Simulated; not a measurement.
Two structures of CH$_{6}$AlFS, singlet, reached by relaxing down either side of one saddle point (PBE0-D4/def2-TZVP). Energies are electronic, without zero-point energy. Basis: def2-TZVPP and def2-QZVPP; cores frozen in the correlated methods. Extrapolation: Hartree–Fock as exp(−7.88 √X), correlation as X^−2.97. First:

Al1  (-0.024, -0.762, 0.272)
H2  (-1.144, -1.675, -0.396)
C3  (1.507, -0.079, -0.724)
F4  (0.138, -0.949, 1.928)
H5  (-2.309, 1.171, -0.394)
S6  (-1.431, 1.374, 0.604)
H7  (1.209, 0.339, -1.691)
H8  (2.224, -0.880, -0.935)
H9  (2.045, 0.698, -0.174)
H10  (-2.214, 0.763, 1.510)
(Å)

Second:

```xyz
10
angstrom
Al -0.0222 0.1139 0.6038
H -1.3454 -1.5133 -0.6716
C 1.4329 0.0510 -0.6667
F -0.2075 -1.0622 1.7528
H -1.7060 -0.8719 -0.8299
S -1.3411 1.8466 0.7732
H 1.1921 0.6043 -1.5783
H 1.6798 -0.9770 -0.9436
H 2.3359 0.5004 -0.2424
H -2.0185 1.3082 1.8025
```

Which bonds change from the first to the second?

CH₄AlF ([CH3][AlH][F]) + H₂S → CH₄AlFS ([CH3][Al]([F])[SH]) + H₂; bonds formed: H2–H5; dative contacts that become bonds: Al1–S6; bonds broken: Al1–H2, H5–S6.

Give the saddle point's structure and its height above each. (Judge from chemistry; the value comes from the calculation.)

By the calculation: 15.31 kcal/mol above the first and 28.73 kcal/mol above the second (CCSD(T) at an estimated basis limit (MP2 extrapolated from triple and quadruple zeta, plus CCSD(T) − MP2 in triple zeta)).
```
10
angstrom
Al -0.0653 -0.4104 0.3533
H -1.3946 -1.0387 -0.4998
C 1.5064 -0.0508 -0.7160
F -0.0404 -1.0670 1.8748
H -1.7804 0.0553 -0.2360
S -1.5786 1.4619 0.4464
H 1.2411 0.4233 -1.6649
H 2.0516 -0.9705 -0.9450
H 2.1907 0.6182 -0.1867
H -2.1307 0.9785 1.5737
```

T1 diagnostic: at most 0.012.

Exchanges of this kind with a chalcogen hydride build sulfide and selenide films.

Labels in which every atom is bracketed show which atoms are joined, not bond orders.

For scale, one of the runs: CCSD(T)/def2-TZVPP, 230 basis functions (an equivalent command: `dft run in.yaml --threads 4`). The run took 84 s on 4 CPU threads (shared host), with 3.8 GiB of host memory at its peak.
